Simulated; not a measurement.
Results at the PBE0-D4/def2-TZVP geometry: HOMO–LUMO gap (B3LYP/def2-TZVPP) 7.14 eV; HOMO–LUMO gap (ωB97M-V/def2-TZVPP) 11.29 eV; LUMO energy (PBE0/def2-TZVPP) -0.68 eV.

(1) Which molecule gave them?
A. `[ZnH][Br]`
B. `[Cl][Zn][Br]`
C. `C[S][Zn][Cl]`
D. `CC(C)(C)[O][Zn][F]`

## Answers

(1) A. The others give `CC(C)(C)[O][Zn][F]`: 5.98, 10.65, -1.18; `[Cl][Zn][Br]`: 6.43, 11.04, -1.71; `C[S][Zn][Cl]`: 5.40, 9.78, -1.15.

B3LYP here is the variant with VWN-RPA as its local correlation; programs differ in this.

Wall times of runs on species here: PBE0-D4/def2-TZVP vibrational analysis (3 runs), 23 s to 4.9 min each. They ran on 2 to 4 threads of Arm Neoverse V2 or Intel Xeon 6975P-C (where recorded), plus one NVIDIA H100 GPU for one of the runs. Some shared hosts and GPUs; development build.
